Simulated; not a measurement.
The numbers below are computed, except where a source is named.
O0.75-, configuration [He] 2s2 2p(up 2.5, down 2.25) (fractional occupations, a model configuration). Code: a radial shooting solver on a logarithmic mesh with Libxc functionals. Model: scalar-relativistic Kohn-Sham, BLYP, spin-polarised, spherical densities, point nucleus.

Unscreened Slater integrals over Kohn-Sham orbitals (hartree). They are taken over the spin-up orbitals.

F0(2p,2p): 0.66635
F2(2p,2p): 0.28312
F0(2p,2s): 0.71892
G1(2p,2s): 0.42526
F0(2p,1s): 1.0145
G1(2p,1s): 0.097011
F0(2s,2s): 0.78285
F0(2s,1s): 1.1238
G0(2s,1s): 0.078844
F0(1s,1s): 4.7246

Derived for the open shells (J is the average intra-shell exchange parameter used in DFT+U). 2p: J = F2/5 = 0.05662 hartree.

The run behind this took 0.09 s of wall time on one thread (processor not recorded).
